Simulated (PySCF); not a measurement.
## Cost of response and excited-state runs on SMILES C=C/C(F)=C/C(=C)O[SiH3], C6H9FOSi

Bonds (- single, = double, # triple, : aromatic): C1=C2, C2-C3, C3-F4, C3=C5, C5-C6, C6=C7, C6-O8, O8-Si9. C1 carries H10, H11; C2 carries H12; C5 carries H13; C7 carries H14, H15; Si9 carries H16, H17, H18. Stereochemistry as in C=C/C(F)=C/C(=C)O[SiH3]. H10 is cis to C3; H14 is cis to C5; H11 is trans to C3; H15 is trans to C5.

PySCF with density fitting, on 1 thread of an Intel Xeon 6975P-C, shared host. Command: `OMP_NUM_THREADS=1 python excited_run.py task.json out`

**Question.** How long does this run take, and how much memory?
- excited states, CAM-B3LYP/def2-SVP; Tamm-Dancoff; spin-orbit couplings; 5 states; 4 triplets; quadratic response for 4 states

**Answer.** 
```tsv
run	level	basis functions	wall time	peak memory (GiB)
excited states	CAM-B3LYP/def2-SVP	175	27 s	0.89
```
Times from a shared host are rough.
